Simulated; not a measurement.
Gas-phase electronic energies from the program, PBE0-D4/def2-TZVP geometries. CBS: MP2 limit from def2 TZ/QZ plus the TZ coupled-cluster correction, frozen cores. Each species was taken in one conformer, which may not be the lowest.

Consider the isomerisation: `CO[SiH](N)[SiH3]` → `CN([SiH3])[SiH2]O`.

| species | CCSD(T)/CBS(def2) energy (Eh) |
| --- | --- |
| `CO[SiH](N)[SiH3]` | -751.55866 |
| `CN([SiH3])[SiH2]O` | -751.58704 |

Work out ΔE.

ΔE = (-751.58704) − (-751.55866) = -0.02838 Eh = -17.8 kcal/mol.

Largest T1 diagnostic among the species: 0.012.

From PBE to PBE0 (25 % exact exchange), in def2-TZVPP and without D4, ΔE moves by −1.7 kcal/mol.

Wall-clock times of runs on species here: PBE0-D4/def2-TZVP relaxation (2 runs), 40 s to 1.9 min each. They ran on one NVIDIA H100 GPU, with 2 threads of AMD EPYC 7R13. Shared hosts and GPUs; development build.
